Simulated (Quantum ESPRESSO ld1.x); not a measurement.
Species: Ra. Configuration: [Rn] 5f1 7s0.5 7p0.5 (fractional occupations, a model configuration). Calculated with ld1.x of Quantum ESPRESSO 7.5: Dirac Kohn-Sham, LDA (Slater exchange, Perdew-Zunger correlation), spin-unpolarised, spherical densities, point nucleus; open shells fill j = l - 1/2 first.

Normalised radial functions P(r) = r R(r) (large component), r in bohr:

r	7p3/2
0.003506	0.0028
0.005992	0.0068
0.01032	0.0156
0.01779	0.0305
0.03064	0.0433
0.0528	0.0238
0.09096	-0.0421
0.1567	-0.0365
0.27	0.0809
0.4652	-0.0319
0.8014	-0.0989
1.381	0.1815
2.379	0.0759
4.099	-0.3673
7.062	-0.3926
12.17	-0.1025
20.96	-0.0047
36.11	0.0000

7p3/2 (empty): eigenvalue -2.545 eV, 5 radial nodes at r = 0.0658, 0.185, 0.430, 0.988, 2.62 bohr, <r> = 6.31 bohr, 90 % of the charge inside 9.23 bohr.

Cost: the calculation behind this took 0.97 s (wall time) on one thread (processor not recorded).
